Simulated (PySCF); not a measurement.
# C2H9NO3Si

The system: C2H9NO3Si, a molecule drawn to mimic a surface site (built as: Si site whose three back bonds go to NH2, OCH3, OCH3; end group OH); neutral, singlet. The structure, one conformer, was relaxed in the gas phase by PBE0-D3(BJ)/def2-SVP. No frequency run checks that it is a minimum.

SMILES: CO[Si](N)(O)OC

Coordinates in Å:
```
Si1     0.041   -0.753    0.032
N2     -1.050   -0.829    1.341
O3      0.868    0.673    0.155
C4      1.547    1.100    1.303
O5     -0.563   -0.742   -1.507
C6     -1.233    0.333   -2.099
O7      0.950   -2.125    0.119
H8     -1.463   -1.705    1.632
H9     -1.576   -0.024    1.655
H10     1.664    2.194    1.267
H11     2.554    0.650    1.363
H12     1.003    0.837    2.228
H13    -0.641    1.263   -2.047
H14    -2.211    0.522   -1.617
H15    -1.421    0.098   -3.158
H16     1.246   -2.443   -0.739
```

Shieldings: GIAO PBE0/pcSseg-1. Shifts are against computed references at the same level: C TMS (σ 184.4 ppm), H TMS (σ 31.27 ppm), Si TMS (σ 352.0 ppm). Core levels by delta-SCF with SCAN, pcX-2 on the ionised atom and pcseg-1 elsewhere, spin-free X2C (2p3/2 is the spin-free 2p value less a third of a first-order spin-orbit splitting); from the vacuum level, for chosen atoms.

**Question.** Give the shieldings and core levels atom by atom.

**Answer.** 
| atoms | bonded to | σ (ppm) | δ (ppm) | core level (eV) |
| --- | --- | --- | --- | --- |
| Si1 | 1 N + 3 O | 412.5 | -60.5 | 2p3/2 107.79 |
| N2 | 1 Si + 2 H | 252.0 | - | 1s 404.76 |
| O3 | 1 C + 1 Si | 305.9 | - | 1s 537.91 |
| C4 | 1 O + 3 H | 131.8 | 52.6 | - |
| O5 | 1 C + 1 Si | 303.2 | - | 1s 537.87 |
| C6 | 1 O + 3 H | 133.2 | 51.3 | - |
| O7 | 1 Si + 1 H | 289.8 | - | 1s 538.47 |
| H8 | 1 N | 30.83 | 0.43 | - |
| H9 | 1 N | 30.96 | 0.31 | - |
| H10 H11 H12 | 1 C | 27.61 | 3.66 | - |
| H13 H14 H15 | 1 C | 27.74 | 3.52 | - |
| H16 | 1 O | 29.90 | 1.37 | - |

Values are those of this one static structure, with the three H of a rotating XH3 group averaged; atoms that internal rotation interchanges would show their mean in an NMR spectrum.

**Question.** Which of O3, O5, O7 holds its core electrons tightest, and by how much against the loosest?

**Answer.** O7 (bonded to 1 Si + 1 H), by 0.60 eV over O5 (bonded to 1 C + 1 Si).

**Question.** By CAM-B3LYP/def2-SVPD (TDDFT singlets, Tamm-Dancoff triplets, ionisation by delta-SCF), where does absorption start, and what does vertical ionisation take?

**Answer.** The lowest singlet lies at 6.76 eV (f 0.045), the lowest triplet at 6.39 eV; vertical ionisation takes 9.96 eV.

Time and hardware: 3 timed runs behind this (inputs of 16 atoms) needed 34 s to 7.1 min of wall time each, on one thread of Arm Neoverse N1. Among them: PBE0/pcSseg-1 NMR shielding, 34 s; TDDFT CAM-B3LYP/def2-SVPD, 7.1 min. Each time covers all that its run computed. The hosts were shared with other jobs.
